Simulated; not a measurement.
The numbers below are computed, except where a source is named.
Species: At I. Configuration: [Xe] 4f14 5d9.5 6s1.5 6p6 (fractional occupations, a model configuration). Code: a radial shooting solver on a logarithmic mesh with Libxc functionals. Model: Dirac Kohn-Sham, PBE, spin-unpolarised, spherical densities, point nucleus; open shells fill j = l - 1/2 first.

Spin-orbit splittings of the eigenvalues, e(l+1/2) - e(l-1/2), with zeta = 2 splitting/(2l+1) and mean radii in bohr:

shell  occ.  splitting (eV)  zeta (eV)  <r> j=l-1/2  <r> j=l+1/2
2p        6            2601       1734      0.05196      0.06126
3p        6           586.3      390.9       0.1559       0.1728
3d       10           123.2      49.30       0.1498       0.1548
4p        6           146.4      97.62       0.3632       0.3983
4d       10           27.30      10.92       0.4000       0.4110
4f       14           6.496      1.856       0.4148       0.4207
5p        6           29.98      19.99       0.8332       0.9177
5d      9.5           3.995      1.598        1.093        1.129
6p        6           3.231      2.154        2.306        2.662

The calculation behind this took 0.2 s of wall time on one thread (processor not recorded).
